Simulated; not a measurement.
Ideal-gas functions of `N=C1O[SiH]1O` at 298.15 K and 1 bar, from a frequency run at PBE0-D4/def2-TZVP.

Molar mass 89.13 g/mol, point group C1 (symmetry number 1), electronic degeneracy 1, moments of inertia 43.755, 184.152, 198.688 u Å². Harmonic wavenumbers (cm⁻¹, unscaled): 161, 261, 365, 404, 448, 581, 688, 718, 796, 879, 893, 953, 1028, 1179, 1838, 2312, 3455, 3907.

Use S(trans) = R[1.5 ln M + 2.5 ln T − 1.1517]; rotational temperatures θ = 24.2544 K / I; S(rot) = R[ln(√π/σ · √(T³/θAθBθC)) + 1.5]; for each mode x = 1.438777 ν̃/T, S = R[x/(eˣ − 1) − ln(1 − e⁻ˣ)] and H = RT x/(eˣ − 1); 1 cm⁻¹ = 0.0119627 kJ/mol; R = 8.31446 J/(mol·K).

By hand: the entropy, in J/(mol·K).

Translation 164.9. Rotation: θ = 0.5543, 0.1317, 0.1221 K, giving 107.9. Vibration, mode by mode: 10.62, 6.92, 4.61, 3.97, 3.35, 2.02, 1.34, 1.19, 0.88, 0.64, 0.60, 0.47, 0.35, 0.19, 0.01, 0.00, 0.00, 0.00, in all 37.2. Electronic 0.0. Sum 310.0 J/(mol·K).

By hand: H − E and G − E in kJ/mol, counted from the electronic energy.

Zero-point energy ½ × 20866 × 0.0119627 = 124.8; thermal vibration 7.1; translation, rotation and pV give 4 RT = 9.9. H − E = 141.8 kJ/mol, and G − E = 141.8 − 298.15 × 310.0/1000 = 49.4 kJ/mol.

Vibration gives 12 % of the entropy. The sum counts one conformer and one mirror image; others add a mixing term.

Wall-clock times of runs on this molecule (8 atoms): PBE0-D4/def2-TZVP relaxation, 35 s; PBE0-D4/def2-TZVP vibrational analysis, 1.9 min. They ran on 2 threads of Intel Xeon 6975P-C. The hosts were shared with other jobs. The program was a development build.
